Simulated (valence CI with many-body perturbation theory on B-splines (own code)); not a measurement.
**Energy levels of Hs102+**

Method: valence CI with perturbative core correlation (CI+MBPT): four valence electrons over a frozen Dirac-Fock core [He], a basis of 11 s, 11 p, 10 d, 8 f, 5 g, 2 h functions for each j, with the one-electron correlation potential Σ1, the two-electron term Σ2, the three-electron term Σ3, Breit, model QED; selected CI, second order for the rest, scaled by the run's own slope (own B-spline code, finite nucleus).

The last digits are not significant, and no measured levels were compared; by estimate large intervals hold to a few tenths of a per cent, small ones and those within an open d or f shell to about a per cent. Among the levels kept, up to 1400 cm⁻¹ of a level comes from second order outside the variational space, and about a tenth of that is noise between levels of different J, which matters for small intervals.

Levels 1 to 45 of 160, with energies above the lowest level, (2s^2 2p1/2^2) J=0. "Leading %" is the weight of the configuration and term that name the level; weights of strongly mixed levels are sums over their largest components and can fall short. In the jj column 3d3/2^4 stands for four electrons in 3d with j = 3/2. Lifetimes count E1, E2, E3, M1 and M2 decay at the calculated energies, and are blank where another channel may lead or the interval is too uncertain; long ones can be off by a factor of two.

```csv
No.,Configuration,Term,J,E (× 10³ cm⁻¹),Leading %,Second component,Lifetime,Leading jj
1,2s²2p²,³P,0,0.00,67,33 % 2s²2p² ¹S,,2s^2 2p1/2^2 (100 %)
2,2s²2p²,³P,1,73857,100,,250 fs,2s^2 2p1/2 2p3/2 (100 %)
3,2s²2p²,¹D,2,73944,66,34 % 2s²2p² ³P,8.23 ps,2s^2 2p1/2 2p3/2 (100 %)
4,2s2p³,³P°,2,78315,50,23 % 2s2p³ ⁵S°,10.1 ps,2s 2p1/2^2 2p3/2 (100 %)
5,2s2p³,¹P°,1,79573,33,28 % 2s2p³ ³D°,1.26 fs,2s 2p1/2^2 2p3/2 (100 %)
6,2s²2p²,³P,2,148660,66,33 % 2s²2p² ¹D,76.3 fs,2s^2 2p3/2^2 (99 %)
7,2s²2p²,¹S,0,149580,66,33 % 2s²2p² ³P,73.9 fs,2s^2 2p3/2^2 (99 %)
8,2s2p³,⁵S°,2,151990,51,45 % 2s2p³ ³D°,4.98 fs,2s 2p1/2 2p3/2^2 (100 %)
9,2s2p³,³D°,3,152310,100,,5.29 fs,2s 2p1/2 2p3/2^2 (100 %)
10,2s2p³,³P°,0,153480,100,,1.64 fs,2s 2p1/2 2p3/2^2 (100 %)
11,2s2p³,¹D°,2,153750,74,22 % 2s2p³ ³D°,839 as,2s 2p1/2 2p3/2^2 (100 %)
12,2s2p³,³S°,1,153770,53,43 % 2s2p³ ³D°,839 as,2s 2p1/2 2p3/2^2 (100 %)
13,2s2p³,³P°,1,153820,64,32 % 2s2p³ ¹P°,1.55 fs,2s 2p1/2 2p3/2^2 (100 %)
14,2p⁴,³P,2,158480,66,33 % 2p⁴ ¹D,857 as,2p1/2^2 2p3/2^2 (99 %)
15,2p⁴,¹S,0,159410,66,34 % 2p⁴ ³P,826 as,2p1/2^2 2p3/2^2 (99 %)
16,2s²2p3s,³P°,0,220830,100,,548 as,2s^2 2p1/2 3s (100 %)
17,2s²2p3s,³P°,1,220840,67,33 % 2s²2p3s ¹P°,479 as,2s^2 2p1/2 3s (100 %)
18,2s²2p3p,³D,1,222010,74,22 % 2s²2p3p ¹P,33.6 fs,2s^2 2p1/2 3p1/2 (100 %)
19,2s²2p3p,³P,0,222910,66,33 % 2s²2p3p ¹S,16.8 fs,2s^2 2p1/2 3p1/2 (98 %)
20,2s2p²3s,⁵P,1,225050,38,33 % 2s2p²3s ³S,546 as,2s 2p1/2^2 3s (100 %)
21,2s2p²3s,³P,0,225710,66,32 % 2s2p²3s ¹S,574 as,2s 2p1/2^2 3s (98 %)
22,2s2p²3p,³P°,1,226400,33,19 % 2s2p²3p ⁵D°,312 as,2s 2p1/2^2 3p1/2 (100 %)
23,2s2p²3p,³P°,0,226460,55,38 % 2s2p²3p ⁵D°,27.9 fs,2s 2p1/2^2 3p1/2 (100 %)
24,2s2p³,³P°,2,227740,50,21 % 2s2p³ ⁵S°,1.67 fs,2s 2p3/2^3 (100 %)
25,2s2p³,¹P°,1,229000,34,27 % 2s2p³ ³D°,701 as,2s 2p3/2^3 (100 %)
26,2p⁴,³P,1,232930,100,,557 as,2p1/2 2p3/2^3 (100 %)
27,2p⁴,¹D,2,233020,67,33 % 2p⁴ ³P,564 as,2p1/2 2p3/2^3 (100 %)
28,2s²2p3p,³D,2,244210,50,33 % 2s²2p3p ¹D,7.84 fs,2s^2 2p1/2 3p3/2 (100 %)
29,2s²2p3p,³P,1,244230,50,30 % 2s²2p3p ³S,8.59 fs,2s^2 2p1/2 3p3/2 (100 %)
30,2s²2p3d,³F°,2,245050,75,20 % 2s²2p3d ¹D°,763 as,2s^2 2p1/2 3d3/2 (100 %)
31,2s²2p3d,³D°,1,245270,50,33 % 2s²2p3d ¹P°,83.0 as,2s^2 2p1/2 3d3/2 (100 %)
32,2s2p²3p,³P°,2,248450,38,17 % 2s2p²3p ⁵P°,5.67 fs,2s 2p1/2^2 3p3/2 (99 %)
33,2s2p²3p,³D°,1,248570,28,22 % 2s2p²3p ¹P°,658 as,2s 2p1/2^2 3p3/2 (100 %)
34,2s2p²3d,³D,1,249310,49,32 % 2s2p²3d ⁵F,795 as,2s 2p1/2^2 3d3/2 (100 %)
35,2s2p²3d,³D,2,249330,30,16 % 2s2p²3d ³F,696 as,2s 2p1/2^2 3d3/2 (100 %)
36,2s²2p3d,³F°,3,249800,45,33 % 2s²2p3d ¹F°,137 as,2s^2 2p1/2 3d5/2 (100 %)
37,2s²2p3d,³P°,2,249800,48,35 % 2s²2p3d ³D°,137 as,2s^2 2p1/2 3d5/2 (99 %)
38,2s2p²3d,³D,3,253940,40,15 % 2s2p²3d ⁵D,137 as,2s 2p1/2^2 3d5/2 (100 %)
39,2s2p²3d,³D,2,254130,27,23 % 2s2p²3d ³F,135 as,2s 2p1/2^2 3d5/2 (100 %)
40,2s²2p4s,³P°,0,295140,100,,787 as,2s^2 2p1/2 4s (100 %)
41,2s²2p4s,³P°,1,295160,66,33 % 2s²2p4s ¹P°,737 as,2s^2 2p1/2 4s (100 %)
42,2s²2p4p,³D,1,295620,74,22 % 2s²2p4p ¹P,1.30 fs,2s^2 2p1/2 4p1/2 (100 %)
43,2s²2p4p,³P,0,295880,67,33 % 2s²2p4p ¹S,1.32 fs,2s^2 2p1/2 4p1/2 (100 %)
44,2s²2p3s,³P°,2,295980,99,,775 as,2s^2 2p3/2 3s (99 %)
45,2s²2p3s,¹P°,1,296120,66,33 % 2s²2p3s ³P°,392 as,2s^2 2p3/2 3s (98 %)
```

The ionisation energy to 2s²2p ²P°1/2 of the next ion comes out as 47311 eV (NIST: 47300 ± 500 eV (theoretical)). All 160 levels together are meant to be complete up to 330890 × 10³ cm⁻¹.

Cost: a run of the calculation behind this took 1.7 min of wall time on one thread of Arm Neoverse V2. The host was shared with other jobs.
